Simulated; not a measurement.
Input (CCSD(T)/cc-pV(T+d)Z):
A basis named .json is the Basis Set Exchange file of that set.

Input:
```yaml
crystal:
  periodic: [false, false, false]
  atoms:
    - {symbol: Al, position_ang: [-0.00000000, -0.00000000, -0.02370278]}
    - {symbol: O, position_ang: [-0.00000000, -0.00000000, -1.72887262]}
    - {symbol: F, position_ang: [0.00000000, 0.00000000, 1.57101302]}
basis:
  gaussian:
    orbitals: cc-pV_T+d_Z.json
total_charge: 1
magnetization: {spin_polarized: true, initial_magnetization: 1}
correlation: {method: ccsd_t, electrons: outside_noble_gas}
```

Output:

```
Functional definition: HF
integrals: 0.17 GiB planned
610 factors; integrals over basis functions are off by at most 1.3e-3 eV
mean field: 0.21 GiB planned
mean field evaluation 1: about -11314.3778 eV, gradient 4.7e1 eV
mean field evaluation 2: about -11314.3785 eV, gradient 4.8e1 eV
mean field evaluation 4: about -11320.9411 eV, gradient 2.0e0 eV
mean field evaluation 8: about -11320.9646 eV, gradient 1.5e-1 eV
mean field evaluation 16: about -11320.9545 eV, gradient 9.7e-1 eV
mean field evaluation 32: about -11319.3534 eV, gradient 5.8e-6 eV
mean field evaluation 64: about -11320.9273 eV, gradient 1.2e0 eV
mean field evaluation 96: about -11316.9983 eV, gradient 1.6e-2 eV
mean field evaluation 128: about -11319.3534 eV, gradient 6.9e-4 eV
mean field evaluation 160: about -11314.2943 eV, gradient 2.3e-1 eV
mean field evaluation 192: about -11314.2872 eV, gradient 8.9e-3 eV
mean field evaluation 224: about -11314.2946 eV, gradient 6.9e-1 eV
mean field evaluation 256: about -11320.9654 eV, gradient 1.6e-1 eV
mean field evaluation 288: about -11313.9159 eV, gradient 3.3e0 eV
mean field -11320.96512550 eV, -416.0377947363 hartree, gradient 4.6e-6 eV, S^2 0.758779; 7 other end points of the search recorded, 0 dependent functions left out
determinant -11320.96512550 eV, -416.0377947363 hartree, with singles and doubles -11334.49280015 eV, -416.5349276105 hartree
determinant -11319.35336113 eV, -415.9785634881 hartree, with singles and doubles -11332.94040763 eV, -416.4778782376 hartree
7 core orbitals not correlated
reference -11320.96512550 eV, -416.0377947363 hartree; 8, 7 occupied and 84, 85 virtual orbitals, 610 factors
second order -13.31043129 eV of doubles, -0.00000000 eV of singles
coupled cluster: 0.46 GiB planned
cycle   1  -13.48930882 eV  change    -1.4e0 eV  update   3.4e-2
cycle   2  -13.54295142 eV  change   -5.4e-2 eV  update   9.2e-3
cycle   3  -13.54564560 eV  change   -2.7e-3 eV  update   5.9e-3
cycle   4  -13.54781382 eV  change   -2.2e-3 eV  update   1.8e-3
cycle   5  -13.54831085 eV  change   -5.0e-4 eV  update   7.0e-4
cycle   6  -13.54859345 eV  change   -2.8e-4 eV  update   2.9e-4
cycle   7  -13.54875897 eV  change   -1.7e-4 eV  update   1.5e-4
cycle   8  -13.54881969 eV  change   -6.1e-5 eV  update   6.6e-5
cycle   9  -13.54880968 eV  change    1.0e-5 eV  update   2.7e-5
cycle  10  -13.54880508 eV  change    4.6e-6 eV  update   1.0e-5
perturbative correction -0.42486225 eV, -0.0156133998 hartree
Total energy: -11334.93879283 eV, -416.5513175390 hartree
```
